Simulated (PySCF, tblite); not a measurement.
Isomers of C7H6FNSi, one GFN2-xTB conformer each. Single-point energies are computed at PBE0/pcSseg-1 (PySCF, gas phase, no added dispersion term), electronic only.

```
                          SMILES  GFN2-xTB relative energy (kcal/mol)
N#CC#C[C@@H]1C=C[C@@H](F)[SiH2]1                                 18.3
     N#C/C=C1C=C/C(=C/F)[SiH2]\1                                  0.0
```

Conformers: `[N:1]#[C:2][C:3]#[C:4][C@@H:5]1[CH:6]=[CH:7][C@@H:8]([F:9])[SiH2:10]1` with C4–C5–C6–C7 -113°, C6–C7–C8–F9 -129°, C7–C8–Si10–C5 10°, C4–C5–Si10–C8 109°.

Task: What does PBE0/pcSseg-1 give for the same structures?

Result: 
```json
{"SMILES": "N#C/C=C1C=C/C(=C/F)[SiH2]\\1", "PBE0/pcSseg-1 E (Eh)": "-713.71513", "PBE0/pcSseg-1 (kcal/mol)": "0.0", "GFN2-xTB (kcal/mol)": "0.0", "point group": "Cs"}
{"SMILES": "N#CC#C[C@@H]1C=C[C@@H](F)[SiH2]1", "PBE0/pcSseg-1 E (Eh)": "-713.66585", "PBE0/pcSseg-1 (kcal/mol)": "30.9", "GFN2-xTB (kcal/mol)": "18.3", "point group": "C1"}
```

Both levels put the same isomer lowest. As drawn, the higher has a C≡C bond, which the lower lacks.

Task: Which frontier levels, dipoles and rotational constants go with these structures?

Result: 
```
                          SMILES  HOMO (eV, PBE0/pcSseg-1)  LUMO (eV)  dipole (D)       A, B, C (MHz)
     N#C/C=C1C=C/C(=C/F)[SiH2]\1                     -6.80      -2.37        4.00  3740, 549.4, 481.8
N#CC#C[C@@H]1C=C[C@@H](F)[SiH2]1                     -7.88      -1.33        3.97  2954, 498.3, 475.2
```

Task: What happens when harmonic zero-point energies from GFN2-xTB frequencies are added?

Result: 
```tsv
SMILES	ZPE (kcal/mol)	electronic (kcal/mol)	with ZPE (kcal/mol)
N#C/C=C1C=C/C(=C/F)[SiH2]\1	64.4	0.0	0.0
N#CC#C[C@@H]1C=C[C@@H](F)[SiH2]1	64.3	30.9	30.8
```

The zero-point energies span 0.1 kcal/mol. The order is unchanged.

Wall times with 16 atoms in the input: PBE0/pcSseg-1 NMR shielding in PySCF (2 runs), 50 to 94 s each. They ran on one thread of Arm Neoverse N1 or Arm Neoverse V1. The times give a sense of scale. The hosts were shared with other jobs, which can slow a run.
